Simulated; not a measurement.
Values are calculated unless marked as measured or tabulated.
The table gives one normalised radial function P(r) = r R(r) (large component) of Cn in [Rn] 5f14 6d10 7s1.5 7d0.5 (r in bohr). Code: a radial shooting solver on a logarithmic mesh with Libxc functionals. Model: Dirac Kohn-Sham, PW91, spin-unpolarised, spherical densities, finite nucleus; open shells fill j = l - 1/2 first; Fermi nuclear charge, rms radius 6.07 fm (estimated from 0.836 A^(1/3) + 0.57 fm).

r,P
0.001349,0.0000
0.001622,0.0001
0.001949,0.0001
0.002343,0.0002
0.002817,0.0003
0.003386,0.0004
0.00407,0.0007
0.004892,0.0012
0.00588,0.0019
0.007068,0.0031
0.008496,0.0051
0.01021,0.0081
0.01227,0.0128
0.01475,0.0199
0.01774,0.0303
0.02132,0.0452
0.02562,0.0656
0.0308,0.0921
0.03702,0.1241
0.0445,0.1587
0.05349,0.1896
0.0643,0.2069
0.07729,0.1972
0.0929,0.1480
0.1117,0.0543
0.1342,-0.0726
0.1601,-0.1945
0.1924,-0.2736
0.2313,-0.2540
0.278,-0.1162
0.3341,0.1042
0.4016,0.3167
0.4828,0.4129
0.5803,0.3248
0.6975,0.0662
0.8384,-0.2751
1.008,-0.5876
1.211,-0.7867
1.456,-0.8431
1.75,-0.7783
2.104,-0.6394
2.529,-0.4742
3.04,-0.3180
3.654,-0.1919
4.392,-0.1040
5.279,-0.0503
6.346,-0.0208
7.628,-0.0069
9.169,-0.0019
11.02,-0.0004
13.25,-0.0001
15.92,0.0000
19.14,0.0000
23.01,0.0000
27.65,0.0000
33.24,0.0000
39.96,0.0000
48.03,0.0000

Which n and l does it have? It may be an empty orbital.

Answer. n = 6, l = 2: the number of nodes gives n - l - 1 = 3, the rise at small r points to l (this Dirac orbital starts outside the nucleus as r^gamma with gamma = sqrt((l + 1)^2 - (Z/c)^2) = 2.89; the j = 5/2 orbital of l + 1 starts with the same power, but with a smaller coefficient, and then steepens), and the extent must fit the shell. The curve is that of 6d5/2; the two j differ most near the nucleus, where j = l - 1/2 has the larger amplitude, and in heavy atoms j = l - 1/2 is also the more compact. 6d5/2: eigenvalue -10.357 eV, 3 radial nodes at r = 0.121, 0.308, 0.724 bohr, <r> = 1.79 bohr, 90 % of the charge inside 2.74 bohr.

The calculation behind this needed 0.38 s of wall time on one thread (processor not recorded).
